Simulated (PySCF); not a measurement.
Isomers of C5H12ClNSi2, mass 177.020 u with the commonest isotopes. Method used: PBE0/pcSseg-1 in PySCF (dipole) on a GFN2-xTB geometry, gas phase. One conformer each, none proved a minimum here; rigid rotors.

**Question.** Order these by rotational constant C, smallest first.
A. `[CH2:1]=[CH:2][CH2:3][Si@@H:4]([Cl:5])/[N:6]=[CH:7]\[CH2:8][SiH3:9]` with C1–C2–C3–Si4 108°, C2–C3–Si4–Cl5 56°, C3–Si4–N6–C7 137°, N6–C7–C8–Si9 92°
B. `[N:1]#[C:2][CH2:3][C@H:4]([Cl:5])[SiH2:6][CH2:7][CH2:8][SiH3:9]` with C2–C3–C4–Cl5 -64°, C3–C4–Si6–C7 180°, C4–Si6–C7–C8 175°, Si6–C7–C8–Si9 178°
C. `[SiH3:1][NH:2][C@@H:3]1[CH:4]=[CH:5][CH2:6][CH2:7][Si@H:8]1[Cl:9]` with Si1–N2–C3–C4 -88°, N2–C3–C4–C5 -115°, C4–C5–C6–C7 30°, C5–C6–C7–Si8 -53°, C6–C7–Si8–Cl9 -67°
D. `[CH3:1][C@:2]1([NH:3][SiH3:4])[CH:5]=[C:6]([Cl:7])[CH2:8][SiH2:9]1` with C1–C2–N3–Si4 -34°

**Answer.** B (304.7 MHz), A (406.2 MHz), D (486.3 MHz), C (512.8 MHz).

**Question.** Order these by out-of-plane moment Σ m c² = (Ia + Ib − Ic)/2, largest first.
A. `[CH3:1][C@:2]1([NH:3][SiH3:4])[CH:5]=[C:6]([Cl:7])[CH2:8][SiH2:9]1` with C1–C2–N3–Si4 -34°
B. `[SiH3:1][NH:2][C@@H:3]1[CH:4]=[CH:5][CH2:6][CH2:7][Si@H:8]1[Cl:9]` with Si1–N2–C3–C4 -88°, N2–C3–C4–C5 -115°, C4–C5–C6–C7 30°, C5–C6–C7–Si8 -53°, C6–C7–Si8–Cl9 -67°
C. `[N:1]#[C:2][CH2:3][C@H:4]([Cl:5])[SiH2:6][CH2:7][CH2:8][SiH3:9]` with C2–C3–C4–Cl5 -64°, C3–C4–Si6–C7 180°, C4–Si6–C7–C8 175°, Si6–C7–C8–Si9 178°
D. `[CH2:1]=[CH:2][CH2:3][Si@@H:4]([Cl:5])/[N:6]=[CH:7]\[CH2:8][SiH3:9]` with C1–C2–C3–Si4 108°, C2–C3–Si4–Cl5 56°, C3–Si4–N6–C7 137°, N6–C7–C8–Si9 92°

**Answer.** B (84.04 u·Å²), A (75.62 u·Å²), D (74.54 u·Å²), C (40.96 u·Å²).

**Question.** Order these by rotational constant A, smallest first.
A. `[CH3:1][C@:2]1([NH:3][SiH3:4])[CH:5]=[C:6]([Cl:7])[CH2:8][SiH2:9]1` with C1–C2–N3–Si4 -34°
B. `[CH2:1]=[CH:2][CH2:3][Si@@H:4]([Cl:5])/[N:6]=[CH:7]\[CH2:8][SiH3:9]` with C1–C2–C3–Si4 108°, C2–C3–Si4–Cl5 56°, C3–Si4–N6–C7 137°, N6–C7–C8–Si9 92°
C. `[N:1]#[C:2][CH2:3][C@H:4]([Cl:5])[SiH2:6][CH2:7][CH2:8][SiH3:9]` with C2–C3–C4–Cl5 -64°, C3–C4–Si6–C7 180°, C4–Si6–C7–C8 175°, Si6–C7–C8–Si9 178°
D. `[SiH3:1][NH:2][C@@H:3]1[CH:4]=[CH:5][CH2:6][CH2:7][Si@H:8]1[Cl:9]` with Si1–N2–C3–C4 -88°, N2–C3–C4–C5 -115°, C4–C5–C6–C7 30°, C5–C6–C7–Si8 -53°, C6–C7–Si8–Cl9 -67°

**Answer.** D (1413 MHz), A (1476 MHz), B (1785 MHz), C (2710 MHz).

```json
{"SMILES": "C[C@]1(N[SiH3])C=C(Cl)C[SiH2]1", "point group": "C1", "Ia (u·Å²)": "342.45", "Ib (u·Å²)": "848.09", "Ic (u·Å²)": "1039.30", "κ": "-0.78", "μa (D)": "0.46", "μb (D)": "1.33", "μc (D)": "0.07"}
{"SMILES": "C=CC[Si@@H](Cl)/N=C\\C[SiH3]", "point group": "C1", "Ia (u·Å²)": "283.06", "Ib (u·Å²)": "1110.17", "Ic (u·Å²)": "1244.14", "κ": "-0.93", "μa (D)": "2.36", "μb (D)": "2.23", "μc (D)": "0.88"}
{"SMILES": "N#CC[C@H](Cl)[SiH2]CC[SiH3]", "point group": "C1", "Ia (u·Å²)": "186.47", "Ib (u·Å²)": "1554.24", "Ic (u·Å²)": "1658.79", "κ": "-0.98", "μa (D)": "3.77", "μb (D)": "2.93", "μc (D)": "0.78"}
{"SMILES": "[SiH3]N[C@@H]1C=CCC[Si@H]1Cl", "point group": "C1", "Ia (u·Å²)": "357.59", "Ib (u·Å²)": "796.03", "Ic (u·Å²)": "985.54", "κ": "-0.73", "μa (D)": "0.27", "μb (D)": "1.89", "μc (D)": "0.94"}
```

Run times: 4 timed runs behind this (PBE0/pcSseg-1 NMR shielding; inputs of 21 atoms) took 55 s to 2.9 min of wall time each, on one thread of various Arm Neoverse and Intel Xeon processors. The hosts were shared, so the times are rough.
